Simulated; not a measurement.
Values are calculated unless marked as measured or tabulated.
Species: Nb2+. Configuration: [Kr] 4d3 (the NIST ground configuration). Code: a radial shooting solver on a logarithmic mesh with Libxc functionals. Model: scalar-relativistic Kohn-Sham, PBE, spin-polarised, spherical densities, point nucleus; open shells are filled with parallel spins first (spin-orbit coupling, left out, can overturn this in heavy ions).

Normalised radial functions P(r) = r R(r), r in bohr:

r	4p down
0.004415	0.0063
0.005889	0.0106
0.007791	0.0174
0.01039	0.0287
0.01375	0.0460
0.01834	0.0731
0.02446	0.1128
0.03236	0.1649
0.04317	0.2298
0.05711	0.2926
0.07617	0.3308
0.1016	0.3010
0.1344	0.1673
0.1793	-0.0822
0.2372	-0.3598
0.3164	-0.5187
0.422	-0.3816
0.5584	0.0539
0.7447	0.6109
0.9854	0.9615
1.314	0.9406
1.739	0.6412
2.319	0.3024
3.093	0.0943
4.093	0.0183
5.459	0.0017
7.223	0.0001
9.634	0.0000

4p down: eigenvalue -50.604 eV, 2 radial nodes at r = 0.165, 0.543 bohr, <r> = 1.29 bohr, 90 % of the charge inside 1.91 bohr.

Run time: the calculation behind this needed 0.26 s (wall time) on one thread (processor not recorded).
